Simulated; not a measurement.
Question: Sg3+, 103 electrons, occupied as [Rn] 5f14 6d3. Method: scalar-relativistic Kohn-Sham, LDA (Slater exchange, Perdew-Wang correlation), spin-polarised, spherical densities, finite nucleus; open shells are filled with parallel spins first (spin-orbit coupling, left out, can overturn this in heavy ions); Fermi nuclear charge, rms radius 5.97 fm (estimated from 0.836 A^(1/3) + 0.57 fm); computed with a radial shooting solver on a logarithmic mesh with Libxc functionals. Some entries of the table are withheld. Estimate them.

orbital,occ.,eigenvalue (eV),r(max) (bohr)
1s down,1,-165610.4,0.006082
1s up,1,-165610.3,0.006082
2s up,1,-32850.14,0.03816
2s down,1,-32850.07,0.03816
2p up,3,-25625.57,0.03433
2p down,3,-25625.50,0.03433
3s up,1,-8680.077,0.1095
3s down,1,-8680.047,0.1095
3p up,3,-6734.796,0.1162
3p down,3,-6734.766,0.1162
3d up,5,-5408.112,0.09576
3d down,5,-5408.062,0.09576
4s up,1,-2413.840,0.2425
4s down,1,-2413.781,0.2425
4p up,3,-1782.543,0.2668
4p down,3,-1782.484,0.2668
4d up,5,-1277.334,0.2693
4d down,5,-1277.267,0.2693
4f up,7,-786.3898,0.2281
4f down,7,-786.3272,0.2281
5s up,1,-607.1199,0.4872
5s down,1,-606.9892,0.4872
5p up,3,-399.9929,0.5514
5p down,3,-399.8713,0.5515
5d up,5,-221.3015,0.6104
5d down,5,-221.1621,0.6104
6s up,1,-119.2143,0.9980
6s down,1,-118.4753,0.9961
6p up,3,-68.9129,1.218
6p down,3,-67.5562,1.212
5f up,7,(1),0.7039
5f down,7,(2),0.7033
6d up,3,(3),1.665
6d down,0,(4),1.649

Answer: 
(1) 5f up eigenvalue (eV): -58.0289
(2) 5f down eigenvalue (eV): -57.6380
(3) 6d up eigenvalue (eV): -30.2746
(4) 6d down eigenvalue (eV): -28.3330

Cost: the run behind this took 2.6 s (wall time) on one thread (processor not recorded).
